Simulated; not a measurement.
Harmonic frequencies (cm⁻¹) at PBE0-D4/def2-TZVP from the program: 121, 137, 159, 189, 269, 394, 457, 501, 605, 634, 730, 738, 774, 803, 834, 895, 938, 962, 987, 993, 1047, 1063, 1168, 1349, 1415, 1462, 1467, 2198, 2249, 2501, 2565, 3071, 3086, 3144, 3168, 3172.

Each molecule was computed in one conformer, which needn't be the lowest.

**Question.** Which molecule is it?
A. `CBC[SiH2]S`
B. `B[Si](C)(C)S`
C. `CB[SiH2]SC`
D. `BC[SiH2]SC`

**Answer.** D.

Wall-clock times of runs on species here: PBE0-D4/def2-TZVP vibrational analysis (4 runs), 3.3 to 4.5 min each. They ran on 4 threads of various Arm Neoverse and Intel Xeon processors (where recorded). Some shared hosts; development build.
